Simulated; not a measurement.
A set of 12 reactions (ligand exchange), with CCSD(T)/CBS values in kJ/mol:

```csv
reaction,ΔE
`C=[N][GaH][CH3]` + CH₃OH → `C[O][GaH][CH3]` + `C=N`,-39.7
`[SH][Ge][Cl]` + CH₃SH → `C[S][Ge][SH]` + HCl,15.4
`C[O][Zn][O][SiH3]` + `[OH][Mg][Cl]` → `[SiH3][O][Mg][Cl]` + `C[O][Zn][OH]`,-14.1
`[SiH3][SiH]1[O][AlH]1` + `[SiH3]OCS` → `[SiH3]OCS[SiH3]` + `[O]1[AlH][SiH2]1`,-51.0
`N[SiH]([AlH2])[SiH3]` + `[SiH3]P` → `[SiH3]P[SiH3]` + `N[SiH2][AlH2]`,-29.4
`N[SiH]([AlH2])[SiH3]` + `C[AsH]C` → `C[As](C)[SiH3]` + `N[SiH2][AlH2]`,-28.5
`CO[SiH](N)[SiH3]` + `N=[CH][SnH3]` → `[SiH3]/N=[CH]\[SnH3]` + `CO[SiH2]N`,-41.6
`[NH2][Al]([F])[NH][SiH3]` + HCl → `[NH2][Al]([F])[Cl]` + `N[SiH3]`,-59.5
`C[SiH](Cl)C#C[Si](F)(F)Cl` + `S[SiH2]Cl` → `C[SiH](Cl)S[SiH2]Cl` + `C#C[Si](F)(F)Cl`,-34.3
`[NH2][Al]([F])[NH][SiH3]` + `CB(O)F` → `CB(F)O[SiH3]` + `[NH2][Al]([NH2])[F]`,-27.6
`[OH][Al]([F])[Cl]` + H–F → `[OH][Al]([F])[F]` + HCl,-19.1
`B[SiH](F)CC` + `N[SiH2]F` → `BN[SiH2]F` + `CC[SiH2]F`,-159.6
```

Isolated molecules relaxed with PBE0-D4/def2-TZVP; ΔE leaves out vibrations. CBS: MP2 limit from def2 TZ/QZ plus the TZ coupled-cluster correction, frozen cores. This one scheme is used for every species. Functionals use def2-TZVPP. B3LYP here is the variant with VWN-RPA as its local correlation; programs differ in this. def2 core potentials past Kr. For As, Ga, Ge, Mg, Sn outer-core shells are correlated without core-valence functions, which leaves a few kJ/mol of doubt a bond. Scalar relativity is left out up to krypton. One conformer a species, not always the lowest.

Q: Give the mean, mean absolute and largest difference (level minus CCSD(T)/CBS, kJ/mol) for: PBE-D4, r2SCAN-D4, PBE0-D4, ωB97M-V, B2PLYP, PBE, r2SCAN, B3LYP, SCS-MP2/def2-TZVPP, CCSD/def2-TZVPP, CCSD(T)/def2-TZVPP, HF/def2-QZVPP, HF/CBS(def2), CCSD/CBS(def2). (An estimate is asked.)

A: The calculation gave: 
| level | mean | mean absolute | largest |
| --- | --- | --- | --- |
| PBE-D4 | 5.1 | 5.9 | 14.3 |
| r2SCAN-D4 | 1.7 | 2.4 | 5.7 |
| PBE0-D4 | 4.0 | 4.9 | 11.8 |
| ωB97M-V | -0.2 | 2.4 | 8.8 |
| B2PLYP | 0.1 | 3.5 | 9.4 |
| PBE | 6.0 | 7.4 | 15.6 |
| r2SCAN | 1.8 | 2.9 | 6.0 |
| B3LYP | 2.4 | 5.7 | 14.6 |
| SCS-MP2/def2-TZVPP | -2.1 | 4.2 | -8.6 |
| CCSD/def2-TZVPP | 1.2 | 2.5 | 7.4 |
| CCSD(T)/def2-TZVPP | 1.0 | 2.3 | 5.4 |
| HF/def2-QZVPP | -1.0 | 8.5 | 22.6 |
| HF/CBS(def2) | -1.0 | 8.6 | 22.7 |
| CCSD/CBS(def2) | 0.2 | 1.2 | 4.0 |

The largest T1 diagnostic in the set is 0.017, for `C[O][Zn][OH]` (customary mark 0.02).

CCSD(T)/CBS is a level of theory with its own doubt, and the functionals carry their triple-zeta basis error, so these figures describe this set and don't rank the functionals.

Wall-clock times of runs on species here (2 to 14 atoms): PBE-D4/def2-TZVPP single point (43 runs), 0.2 to 6.5 s each on 2 to 4 threads, plus one NVIDIA H100 GPU for 4 of the runs; B97M-V/def2-TZVPP single point (34 runs), 0.45 to 18 s each on 2 to 4 threads, plus one NVIDIA H100 GPU for 2 of the runs; CCSD(T)/def2-QZVPP single point (13 runs), 0.75 to 87 s each on 2 to 4 threads, plus one NVIDIA H100 GPU for 6 of the runs; PBE0-D4/def2-TZVP vibrational analysis (34 runs), 1.2 s to 3.1 min each on 2 to 4 threads, plus one NVIDIA H100 GPU for 3 of the runs. They ran on various AMD EPYC, Arm Neoverse and Intel Xeon processors (where recorded). Some hosts and some GPUs were shared, and the program was a development build.
